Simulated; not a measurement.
Reactions of C2H5GaO, SMILES `[CH3][GaH][CH]=O`.

Program: an electronic-structure code. Geometries: PBE0-D4/def2-TZVP. ΔE: electronic, gas phase. CCSD(T)/CBS adds triple-zeta CCSD(T) − MP2 to the extrapolated MP2 energy (def2 sets, frozen cores). This one scheme is used for every species. DFT in def2-TZVPP. Triplets are unrestricted, without spin–orbit coupling. For Ga outer-core shells are correlated without core-valence functions, which leaves a few kJ/mol of doubt a bond. Scalar relativity is left out up to krypton. One conformer a species, not always the lowest.

```
                                               reaction  CCSD(T)/CBS(def2) (kJ/mol)
`[CH3][GaH][CH]=O` → `O=[CH][GaH2]` + `[CH2]` (triplet)                         475
     `[CH3][GaH][CH]=O` + H–F → `[CH3][GaH][F]` + `C=O`                           ?
         `[CH3][GaH][CH]=O` + H₂ → `O=[CH][GaH2]` + CH₄                         -28
   `[CH3][GaH][CH]=O` + `CCS` → `CCSC` + `O=[CH][GaH2]`                          44
   `[CH3][GaH][CH]=O` + BH₃ → `[BH2][GaH][CH3]` + `C=O`                         -12
    `[CH3][GaH][CH]=O` + `BC` → `BCC=O` + `[CH3][GaH2]`                           ?
```

Fill in the missing values. (Estimate.)

Computed: `[CH3][GaH][CH]=O` + H–F → `[CH3][GaH][F]` + `C=O`: -124.0 kJ/mol; `[CH3][GaH][CH]=O` + `BC` → `BCC=O` + `[CH3][GaH2]`: -13.1 kJ/mol.

Largest T1 diagnostic: 0.017, for `O=[CH][GaH2]`.

Wall-clock times of runs on species here (2 to 12 atoms): PBE0-D4/def2-TZVPP single point (15 runs), 0.05 to 6 s each; PBE0-D4/def2-TZVP vibrational analysis (15 runs), 0.15 s to 3.1 min each. They ran on 2 to 4 threads of various AMD EPYC, Arm Neoverse and Intel Xeon processors (where recorded). Some hosts were shared, and the program was a development build.
